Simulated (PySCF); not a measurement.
Molecule: SMILES C(C(C)(C)C)(=O)F, C5H9FO.

Mapped SMILES: `[CH3:1][C:2]([CH3:3])([CH3:4])[C:5](=[O:6])[F:7]`. Hydrogens are named by the atom that carries them.

Geometry PBE0-D3(BJ)/def2-SVP throughout; GIAO in PySCF 2.14.0 with density-fitted response routines, gas phase, one conformer, non-relativistic; equivalent atoms averaged; functional PBE0.

Task: How do the shifts δ (against TMS, H2O, CFCl3 at the same level) depend on the basis set? (ppm; last column core-seconds on 1 thread of an Arm Neoverse V1, shared host)

Result: 
| basis set | functions | C5 | C2 | C1/C3/C4 | O6 | F7 | H(C1)/H(C3)/H(C4) | core-s |
| --- | --- | --- | --- | --- | --- | --- | --- | --- |
| STO-3G | 44 | 117.2 | 36.1 | 25.5 | 401.7 | 92.6 | 1.06 | 5.1 |
| 6-31G | 81 | 168.6 | 39.3 | 27.5 | 426.7 | 20.4 | 1.42 | 9.8 |
| 6-31G* | 116 | 160.3 | 36.3 | 26.1 | 389.5 | 22.5 | 1.23 | 14 |
| 6-311+G(2d,p) | 243 | 173.5 | 40.6 | 26.6 | 423.2 | 20.3 | 1.18 | 42 |

Task: Which nucleus moves most, in ppm?

Result: F7 (fluorine bonded to C): from 20.3 ppm with 6-311+G(2d,p) to 92.6 ppm with STO-3G. The smallest spread is 0.36 ppm, at H(C1)/H(C3)/H(C4). Proton shifts span only some 12 ppm, so a few tenths of a ppm matter as much there as several ppm in carbon.

Task: Taking the largest basis, 6-311+G(2d,p) (243 functions), as the yardstick, rank the others by their worst heavy-atom deviation.

Result: 6-31G 4.8 ppm (81 functions), 6-31G* 33.7 ppm (116 functions), STO-3G 72.3 ppm (44 functions).

A small basis that lands close on one nucleus may do so by chance; judge by the trend and by all nuclei.
